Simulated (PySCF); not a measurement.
C4H8, triplet, geometry from GFN2-xTB (a higher spin typed on purpose: for a closed-shell molecule this is an excited state).

Here is a job for PySCF.
```python
from pyscf import gto, scf, cc

mol = gto.Mole()
mol.atom = '''
    C    -1.156245   -0.879169   -0.040514
    C    -0.012561    0.083504    0.011898
    C     1.365211   -0.489117   -0.093919
    C    -0.227889    1.492213    0.145246
    H    -1.016543   -1.685945    0.683956
    H    -1.229382   -1.347502   -1.028107
    H    -2.097157   -0.377036    0.169496
    H     1.595823   -1.116694    0.773537
    H     2.110676    0.299664   -0.153587
    H     1.453549   -1.125791   -0.978650
    H    -0.351230    2.135280   -0.714399
    H    -0.276830    1.973437    1.111495
'''
mol.basis = 'sto-3g'
mol.charge = 0
mol.spin = 2
mol.verbose = 4
mol.build()

mf = scf.UHF(mol)
mf.kernel()

mycc = cc.CCSD(mf, frozen=4)
mycc.kernel()
et = mycc.ccsd_t()
print('E(CCSD(T)) = %.10f' % (mycc.e_tot + et))
```

Task: Predict the SCF-reference HOMO energy from CCSD(T)/STO-3G in PySCF.

Result: -7.19 eV

Task: Estimate the coupled-cluster correlation energy (without the perturbative part) that CCSD(T)/STO-3G returns for this input.

Result: -0.2367 Eh

Task: What is the computed SCF-reference dipole moment (CCSD(T)/STO-3G)?

Result: 0.06 D

Task: Give the nuclear repulsion energy at the level CCSD(T)/STO-3G.

Result: 118.0845 Eh

These values belong to the state on which the SCF converged, which isn't shown to be the lowest.
